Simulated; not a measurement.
The numbers below are computed, except where a source is named.
Exchange energies: the exact (Fock) value of the Kohn-Sham orbitals and density-functional approximations, as 100 (|E| - |E exact|)/|E exact|, negative where the magnitude is too small. Species: O+ [He] 2s2 2p3; Br2+ [Ar] 3d10 4s2 4p3; Xe3+ [Kr] 4d10 5s2 5p3; Sb [Kr] 4d10 5s2 5p3. Code: a radial shooting solver on a logarithmic mesh with Libxc functionals. Model: non-relativistic Kohn-Sham, exchange-only PBE, spin-polarised, spherical densities, point nucleus. Every spin shell is full or empty, so the densities are truly spherical. Functionals are evaluated on that one density, not self-consistently.

functional             O+      Br2+      Xe3+        Sb
exact (hartree)  -7.87651  -88.9630  -178.117  -163.701
LDA                -10.37     -5.57     -4.73     -4.82
PBE                 -0.76     -0.36     -0.43     -0.43
PBEsol              -4.38     -2.50     -2.22     -2.26
RPBE                +0.29     -0.10     -0.25     -0.24
G96                 -0.05     +0.38     +0.35     +0.34
EV93                +2.87     +0.09     -0.34     -0.32
APBE                +0.60     +0.48     +0.28     +0.30
SCAN                +0.09     +0.28     +0.14     +0.16
MS2                 +0.36     -0.38     -0.61     -0.60
Tao-Mo              +0.26     -0.61     -0.83     -0.81
TASK                -2.56     -2.42     -2.20     -2.23
MVS                 -0.23     +0.07     +0.06     +0.07

Timing: 4 timed runs behind this took 0.16 to 0.37 s of wall time each, on one thread (processor not recorded).
